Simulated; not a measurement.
Input:

Input:
```yaml
crystal:
  periodic: [false, false, false]
  atoms:
    - {symbol: O, position_ang: [0.43423239, -0.69934071, -1.18515025]}
    - {symbol: S, position_ang: [-0.28043456, 0.01828149, 0.09132429]}
    - {symbol: O, position_ang: [0.26531555, -0.57106084, 1.29921777]}
    - {symbol: O, position_ang: [-0.22585736, 1.43341129, -0.18149112]}
    - {symbol: H, position_ang: [0.69742826, -1.59658158, -0.92180003]}
basis:
  gaussian:
    orbitals: def2-TZVPD
hamiltonian:
  xc: {name: BHLYP}
total_charge: 1
```

Question: Which total energy does the run end on?

Answer: -623.98477 Eh (BHLYP/def2-TZVPD). The basis has 175 functions.
